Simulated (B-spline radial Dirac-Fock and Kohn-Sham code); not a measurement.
Ac: non-radiative channels of the 3s vacancy

System: the Ac atom, configuration 1s2 2s2 2p6 3s2 3p6 3d10 4s2 4p6 4d10 4f14 5s2 5p6 5d10 6s2 6p6 6d2 7s1 (an excited configuration).

Input of the calculation (task.json; shells as n, l, electrons):

```json
{"items": [{
  "Z": 89,
  "q": 0,
  "cfg": [[1, 0, 2], [2, 0, 2], [2, 1, 6], [3, 0, 2], [3, 1, 6], [3, 2, 10], [4, 0, 2], [4, 1, 6], [4, 2, 10], [4, 3, 14], [5, 0, 2], [5, 1, 6], [5, 2, 10], [6, 0, 2], [6, 1, 6], [6, 2, 2], [7, 0, 1]],
  "A": 227,
  "rrms": 5.6697,
  "do": ["binding", "quiet", "decay"],
  "holes": ["K", "L1", "L2", "L3", "M1", "M2", "M3", "M4", "M5", "N1", "N2", "N3", "N4", "N5", "N6", "N7"]
}]}
```

Command: `python xray_run.py task.json out`

Method: one-electron (LDA, Dirac) transition rates at Dirac-Fock energies. Computed with a radial atomic solver. Kinetic energies are configuration averages from the vacuum level; the two-hole energies are estimated from single-hole states.

```csv
transition,kinetic energy (eV),width (meV),share (%)
M1-M2O2,100.5,297,1.6
M1-M3N3,110.8,956,5.0
M1-M2O3,144.4,368,1.9
M1-M4N1,310.1,521,2.7
M1-M3N5,394.8,536,2.8
M1-M5N1,460.8,716,3.7
M1-M3N6,722.6,4080,21.4
M1-M3N7,732.4,4970,26.0
M1-M5N5,1096.2,353,1.8
M1-M5N7,1434.4,354,1.9
```

Coster-Kronig rates are the weakest part of this model and often come out 1.5 to 2.5 times too large. The listed channels hold 69 % of the non-radiative rate. Summed by principal shells, of 19.1 eV in all: MMN 76.1 %, MMO 13.9 %, MNN 6.3 %, MMP 1.8 %, MNO 1.5 %.
